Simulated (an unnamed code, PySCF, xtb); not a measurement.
Acid–base and redox partners of C1CCO1. Isolated molecules, 0 K electronic values unless said otherwise. Strings in code marks are SMILES.

Quantity: proton affinity at 298 K, in eV. Enthalpy corrections at 298 K come from GFN2-xTB frequencies (xtb).

Level 1: frozen-core MP2/cc-pVTZ // B3LYP-D3(BJ)/def2-TZVP (unnamed code)
Level 2: SVWN5/6-31G* // B3LYP-D3(BJ)/def2-TZVP (PySCF)
Level 3: frozen-core MP2/6-31G* // B3LYP-D3(BJ)/def2-TZVP (PySCF)
Level 4: HF/STO-3G // B3LYP-D3(BJ)/def2-TZVP (PySCF)

```csv
species,level 1,level 2,level 3,level 4
proton added at O3: `C1C[OH+]C1`,8.53,8.23,8.47,10.52
```
